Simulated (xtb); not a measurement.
I₃Zr (SMILES [I][Zr+]([I])[I]), charge +1, singlet, geometry from GFN2-xTB (such geometries of metal compounds can be far from the true shape) (the multiplicity is a formal guess).

Here is a job for xtb.
```
$ xtb mol.xyz --gfn 2 --chrg 1 --gbsa acetonitrile --json

# file mol.xyz
4

Zr    -0.39336319     0.40525880     0.89381686
I     -1.84730484    -1.56262782    -0.41912409
I      0.06718708     2.11587631    -1.24441120
I      2.07699564    -0.85910419     0.98895652
```

Problem. What does this run give for the partial charges in atom order, total energy, HOMO-LUMO gap?

Solution. 
```yaml
partial_charges_in_atom_order: Zr1 1.18, I2 -0.06, I3 -0.06, I4 -0.06
total_energy: -12.846982 Ha
HOMO-LUMO gap: 2.00 eV
```
